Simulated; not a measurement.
The structure below was handed to an optimiser as a first guess. HfBr4, start shape: square planar.

```xyz
5

Hf     0.0000     0.0000     0.0000
Br     3.0471     0.0000     0.0000
Br     0.0000     3.0471     0.0000
Br    -3.0471     0.0000     0.0000
Br     0.0000    -3.0471     0.0000
```
Charge 0, spin multiplicity 1.

The numbers are results of B3LYP (VWN5)/def2-TZVP with def2 ECPs, restricted, not measurements.

After 7 energy evaluations the energy has fallen by 383.8 kJ/mol and the intended bonds are there, in a shape that is square planar. The end point (D4h): first-order saddle, 68i cm⁻¹. The lowest imaginary mode moves mainly Br2, Br3, Br4, Br5. The symmetry of the start probably held the run here.
Followed downhill from there, the structure relaxes by a further 213.1 kJ/mol and now the bonds are those of the previous point, in a shape that is tetrahedral (now against before: Br–Hf 2.49 against 2.55 Å; sorted bond angles differing by up to 70°). The end point (Td): minimum.

Final geometry:
```xyz
5

Hf     0.0000     0.0000     0.0001
Br     2.0327     0.0000     1.4394
Br     0.0000     2.0325    -1.4394
Br    -2.0327     0.0000     1.4393
Br     0.0000    -2.0325    -1.4394
```

Spin–orbit coupling is left out, which matters for heavy atoms. Bonds are judged by distance (1.2 times the sum of covalent radii, 1.32 for bridging hydrogen, 1.5 where pieces are held stiffly; atoms across a flat four-ring of two O, N, S or halogen bridges, and doubly bridged s-block atoms, are not joined).
